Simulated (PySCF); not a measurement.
These 9 structures share the formula C4H8F2O2. Theory: PySCF 2.14.0, PBE0-D3(BJ)/def2-SVP geometry optimisation, gas phase. Energies are electronic, without zero-point or thermal terms, for one conformer each. No frequencies were run at this level. Point groups hold within 0.08 Å.

Question: Rank from lowest to highest electronic energy at this level (kcal/mol).
A. `[CH3:1][O:2][CH2:3][C:4]([F:5])([F:6])[O:7][CH3:8]` with C1–O2–C3–C4 -77°, O2–C3–C4–F5 -49°, C3–C4–O7–C8 179°
B. `[CH3:1][O:2][CH2:3][C@H:4]([F:5])[O:6][CH2:7][F:8]` with C1–O2–C3–C4 85°, O2–C3–C4–F5 -66°, C3–C4–O6–C7 -164°, C4–O6–C7–F8 75°
C. `[CH3:1][O:2][C:3]([F:4])([CH2:5][F:6])[O:7][CH3:8]` with C1–O2–C3–F4 -54°, O2–C3–C5–F6 -63°, O2–C3–O7–C8 51°
D. `[CH3:1][O:2][C@@H:3]([F:4])[C@@H:5]([F:6])[O:7][CH3:8]` with C1–O2–C3–F4 72°, O2–C3–C5–F6 59°, C3–C5–O7–C8 170°
E. `[CH3:1][O:2][C@@H:3]([F:4])[CH2:5][O:6][CH2:7][F:8]` with C1–O2–C3–F4 68°, O2–C3–C5–O6 178°, C3–C5–O6–C7 97°, C5–O6–C7–F8 74°
F. `[CH3:1][O:2][C@@H:3]([F:4])[C@H:5]([F:6])[O:7][CH3:8]` with C1–O2–C3–F4 70°, O2–C3–C5–F6 -173°, C3–C5–O7–C8 -170°
G. `[CH3:1][CH:2]([O:3][CH2:4][F:5])[O:6][CH2:7][F:8]` with C1–C2–O3–C4 -178°, C2–O3–C4–F5 -61°, C1–C2–O6–C7 -112°, C2–O6–C7–F8 73°
H. `[CH3:1][CH2:2][O:3][C:4]([F:5])([F:6])[O:7][CH3:8]` with C1–C2–O3–C4 95°, C2–O3–C4–F5 57°, O3–C4–O7–C8 -57°
I. `[CH3:1][O:2][CH:3]([O:4][CH3:5])[CH:6]([F:7])[F:8]` with C1–O2–C3–O4 63°, O2–C3–O4–C5 -156°, O2–C3–C6–F7 168°

Answer: H (0.0), G (14.7), A (15.2), C (18.0), D (21.8), F (21.8), E (21.8), B (23.5), I (25.8).

Neighbours under 2.5 kcal/mol apart (CC(OCF)OCF and COCC(F)(F)OC; CO[C@@H](F)[C@@H](F)OC and CO[C@@H](F)[C@H](F)OC; CO[C@@H](F)[C@H](F)OC and CO[C@@H](F)COCF; CO[C@@H](F)COCF and COC[C@H](F)OCF; others) can change places with a better method, another conformer or zero-point energy. CO[C@@H](F)[C@@H](F)OC and CO[C@@H](F)[C@H](F)OC are stereoisomers, 0.0 kcal/mol apart in the conformers taken.

```tsv
SMILES	E (Eh)	E rel (kcal/mol)	dipole (D)	point group	A, B, C (MHz)
CCOC(F)(F)OC	-506.47726	0.0	2.25	C1	3536, 1427, 1325
CC(OCF)OCF	-506.45390	14.7	1.01	C1	2895, 1356, 1057
COCC(F)(F)OC	-506.45295	15.2	1.67	C1	4392, 1284, 1247
COC(F)(CF)OC	-506.44851	18.0	1.28	C1	2961, 1698, 1381
CO[C@@H](F)[C@@H](F)OC	-506.44256	21.8	0.02	Ci	4121, 1237, 1003
CO[C@@H](F)[C@H](F)OC	-506.44251	21.8	1.96	–	3303, 1362, 1018
CO[C@@H](F)COCF	-506.44248	21.8	2.59	C1	5630, 909.5, 865.8
COC[C@H](F)OCF	-506.43982	23.5	1.25	C1	5010, 960.5, 893.6
COC(OC)C(F)F	-506.43620	25.8	2.79	C1	2624, 1648, 1234
```

Q: How do the relative energies change in single points at B97-2/pcSseg-1 (no added dispersion term) on the same geometries?

A: 
```csv
SMILES,PBE0-D3(BJ)/def2-SVP (kcal/mol),B97-2/pcSseg-1 (kcal/mol),shift
CCOC(F)(F)OC,0.0,0.0,0.0
CC(OCF)OCF,14.7,10.9,-3.8
COCC(F)(F)OC,15.2,13.7,-1.5
COC(F)(CF)OC,18.0,16.3,-1.7
CO[C@@H](F)[C@@H](F)OC,21.8,17.9,-3.9
CO[C@@H](F)[C@H](F)OC,21.8,18.0,-3.8
CO[C@@H](F)COCF,21.8,17.6,-4.2
COC[C@H](F)OCF,23.5,19.6,-3.9
COC(OC)C(F)F,25.8,23.1,-2.7
```

Each column counts from its own lowest isomer. The lowest isomer stays, but the order above it changes; the largest shift is 4.2 kcal/mol.

Wall-clock times with 16 atoms in the input: B97-2/pcSseg-1 NMR shielding (9 runs), 16 to 36 s each; PBE0-D3(BJ)/def2-SVP geometry optimisation (9 runs), 49 s to 2.8 min each. They ran on one thread of various Arm Neoverse processors. The times give a sense of scale, and aren't a controlled comparison. The hosts were shared, so the times are rough.
